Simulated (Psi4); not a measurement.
C₂H₆BO₂ (SMILES CO[B]OC), doublet, at a GFN2-xTB geometry.

Input for Psi4:
```
memory 2 GB

molecule mol {
0 2
  C     1.946450    0.597998    0.284733
  O     1.316333   -0.633907   -0.071858
  B     0.003324   -0.818345   -0.209059
  O    -0.875853    0.206966   -0.018064
  C    -2.271671    0.137859   -0.111246
  H     1.205154    1.389471    0.392234
  H     2.476578    0.451503    1.227108
  H     2.659331    0.855085   -0.500026
  H    -2.702554   -0.030009    0.880691
  H    -2.632898    1.093220   -0.498285
  H    -2.594751   -0.667155   -0.777970
}

set basis 6-31g
set reference uhf
set stability_analysis check
set scf_type pk

energy('scf')
print_variables()
```

**Question.** What does this run give for the total energy, dipole moment, nuclear repulsion energy, number of basis functions, <S^2>?

**Answer.** 
```
Quantity                         Result
-------------------------  ------------
total energy               -253.5421 Eh
dipole moment                    2.03 D
nuclear repulsion energy    164.1015 Eh
number of basis functions            57
<S^2>                             0.754
```

These values belong to the state on which the SCF converged, which isn't shown to be the lowest.
